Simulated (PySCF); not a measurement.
HO$_{3}$S, charge -1, singlet, at a GFN2-xTB geometry (a state made from the parent by changing its charge); PBE0/6-31+G*, TDDFT (PySCF).

Here is a job for PySCF.
```python
from pyscf import gto, scf, dft, tdscf

mol = gto.Mole()
mol.atom = '''
    O    -0.302408    1.371431    0.146571
    S    -0.226403   -0.026357   -0.351523
    O    -0.986679   -0.961775    0.499969
    O     1.516792   -0.402503   -0.005121
    H     1.800807    0.364494    0.493026
'''
mol.basis = '6-31+g*'
mol.charge = -1
mol.spin = 0
mol.verbose = 4
mol.build()

mf = dft.RKS(mol)
mf.xc = 'pbe0'
mf.kernel()
td = mf.TDDFT()
td.nstates = 5
td.kernel()
td.analyze()
```

The log (banner, timings and long lists left out):

```
PySCF version 2.14.0

[INPUT] verbose = 4
[INPUT] num. atoms = 5
[INPUT] num. electrons = 42
[INPUT] charge = -1
[INPUT] spin (= nelec alpha-beta = 2S) = 0
[INPUT] symmetry False subgroup None
[INPUT] Mole.unit = angstrom
[INPUT] Symbol           X                Y                Z      unit          X                Y                Z       unit  Magmom
[INPUT]  1 O     -0.302408000000   1.371431000000   0.146571000000 AA   -0.571468297877   2.591628988738   0.276979047804 Bohr   0.0
[INPUT]  2 S     -0.226403000000  -0.026357000000  -0.351523000000 AA   -0.427839663780  -0.049807511465  -0.664282196485 Bohr   0.0
[INPUT]  3 O     -0.986679000000  -0.961775000000   0.499969000000 AA   -1.864553082860  -1.817491343454   0.944804480773 Bohr   0.0
[INPUT]  4 O      1.516792000000  -0.402503000000  -0.005121000000 AA    2.866321467931  -0.760620434316  -0.009677287484 Bohr   0.0
[INPUT]  5 H      1.800807000000   0.364494000000   0.493026000000 AA    3.403032033200   0.688793834047   0.931684112290 Bohr   0.0

nuclear repulsion = 180.195224899958
number of shells = 36
number of NR pGTOs = 152
number of NR cGTOs = 78
basis = 6-31+g*
ecp = {}

******** <class 'pyscf.dft.rks.RKS'> ********
method = RKS
initial guess = minao
damping factor = 0
level_shift factor = 0
DIIS = <class 'pyscf.scf.diis.CDIIS'>
diis_start_cycle = 1
diis_space = 8
diis_damp = 0
SCF conv_tol = 1e-09
SCF conv_tol_grad = None
SCF max_cycles = 50
direct_scf = True
direct_scf_tol = 1e-13
XC library pyscf.dft.libxc version 7.1.2
    S. Lehtola, C. Steigemann, M. J. T. Oliveira, and M. A. L. Marques,  SoftwareX 7, 1–5 (2018)
XC functionals = pbe0
    C. Adamo and V. Barone,  J. Chem. Phys. 110, 6158 (1999)
    M. Ernzerhof and G. E. Scuseria,  J. Chem. Phys. 110, 5029 (1999)
radial grids:
    Treutler-Ahlrichs [JCP 102, 346 (1995); DOI:10.1063/1.469408] (M4) radial grids

becke partition: Becke, JCP 88, 2547 (1988); DOI:10.1063/1.454033
pruning grids: <function nwchem_prune>
grids dens level: 3
symmetrized grids: False
atomic radii adjust function: <function treutler_atomic_radii_adjust>
small_rho_cutoff = 0
Set gradient conv threshold to 3.16228e-05
Initial guess from minao.
tot grids = 70936
init E= -624.672486419446
  HOMO = -0.308182980381038  LUMO = -0.0685538650607032  gap/eV = 6.52064
cycle= 1 E= -623.841171061954  delta_E= 0.831  |g|= 1.15  |ddm|= 3.11
  HOMO = 0.0665589939861784  LUMO = 0.181217082344917  gap/eV = 3.12001
cycle= 2 E= -623.297081323464  delta_E= 0.544  |g|= 2.01  |ddm|= 4.09
  HOMO = -0.0524632421186864  LUMO = 0.175530342772907  gap/eV = 6.20402
cycle= 3 E= -624.094277323649  delta_E= -0.797  |g|= 0.176  |ddm|= 2.96
  HOMO = -0.0567758156982645  LUMO = 0.173704764710594  gap/eV = 6.27170
cycle= 4 E= -624.097417672445  delta_E= -0.00314  |g|= 0.128  |ddm|= 0.278
  HOMO = -0.0579917266536154  LUMO = 0.17544896618749  gap/eV = 6.35224
cycle= 5 E= -624.10062593629  delta_E= -0.00321  |g|= 0.0154  |ddm|= 0.127
  HOMO = -0.0564256959999776  LUMO = 0.175187028581692  gap/eV = 6.30250
cycle= 6 E= -624.100670456176  delta_E= -4.45e-05  |g|= 0.0081  |ddm|= 0.0303
  HOMO = -0.056624529527828  LUMO = 0.175137718788734  gap/eV = 6.30657
cycle= 7 E= -624.100683138531  delta_E= -1.27e-05  |g|= 0.00165  |ddm|= 0.00928
  HOMO = -0.0568696713752375  LUMO = 0.175100443988699  gap/eV = 6.31223
cycle= 8 E= -624.100683711377  delta_E= -5.73e-07  |g|= 0.000453  |ddm|= 0.00279
  HOMO = -0.0568239709202789  LUMO = 0.175109562363333  gap/eV = 6.31123
cycle= 9 E= -624.100683764618  delta_E= -5.32e-08  |g|= 8.5e-05  |ddm|= 0.000899
  HOMO = -0.0568368297556456  LUMO = 0.175104484906585  gap/eV = 6.31144
cycle= 10 E= -624.100683766637  delta_E= -2.02e-09  |g|= 1.58e-05  |ddm|= 0.0002
  HOMO = -0.0568346091083232  LUMO = 0.175105155139085  gap/eV = 6.31140
cycle= 11 E= -624.1006837667  delta_E= -6.3e-11  |g|= 3.55e-06  |ddm|= 3.03e-05
  HOMO = -0.0568342740457508  LUMO = 0.175105143325991  gap/eV = 6.31139
Extra cycle  E= -624.100683766696  delta_E= 3.87e-12  |g|= 4.74e-06  |ddm|= 1.2e-05
converged SCF energy = -624.100683766696

******** <class 'pyscf.tdscf.rks.TDDFT'> for <class 'pyscf.dft.rks.RKS'> ********
nstates = 5 singlet
deg_eia_thresh = 1.000e-03
wfnsym = None
conv_tol = 1e-05
eigh lindep = 1e-12
eigh level_shift = 0
eigh max_cycle = 100

Excitation energies (eV)
[5.24273114 5.34554206 5.68880762 5.79587111 6.20228537]

** Singlet excitation energies and oscillator strengths **
Excited State   1:      5.24273 eV    236.49 nm  f=0.1168
      21 -> 22       -0.51800
      21 -> 23        0.46506
Excited State   2:      5.34554 eV    231.94 nm  f=0.0066
      21 -> 22       -0.46952
      21 -> 23       -0.51982
Excited State   3:      5.68881 eV    217.94 nm  f=0.1193
      21 -> 24        0.68863
Excited State   4:      5.79587 eV    213.92 nm  f=0.0789
      21 -> 25        0.69306
Excited State   5:      6.20229 eV    199.90 nm  f=0.0016
      20 -> 22       -0.62156
      20 -> 23        0.23072
      20 -> 26        0.15992

** Transition electric dipole moments (AU) **
state          X           Y           Z        Dip. S.      Osc.
  1        -0.8395      0.1044     -0.4397      0.9090      0.1168
  2        -0.1603     -0.1475      0.0536      0.0503      0.0066
  3        -0.1361      0.5211      0.7523      0.8560      0.1193
  4         0.1267      0.3125     -0.6649      0.5558      0.0789
  5         0.0646      0.0426     -0.0675      0.0105      0.0016

** Transition velocity dipole moments (imaginary part, AU) **
state          X           Y           Z        Dip. S.      Osc.
  1        -0.1581      0.0235     -0.0880      0.0333      0.1152
  2        -0.0300     -0.0239     -0.0003      0.0015      0.0050
  3        -0.0278      0.0990      0.1511      0.0334      0.1065
  4         0.0222      0.0550     -0.1348      0.0217      0.0679
  5         0.0157      0.0143     -0.0169      0.0007      0.0021

** Transition magnetic dipole moments (imaginary part, AU) **
state          X           Y           Z
  1        -0.1998     -0.8070      0.1145
  2         0.2642      0.1946     -0.1589
  3        -0.4912     -0.3672      0.0939
  4        -0.4397      0.3667     -0.0382
  5        -0.2358      0.1122      0.0118
```
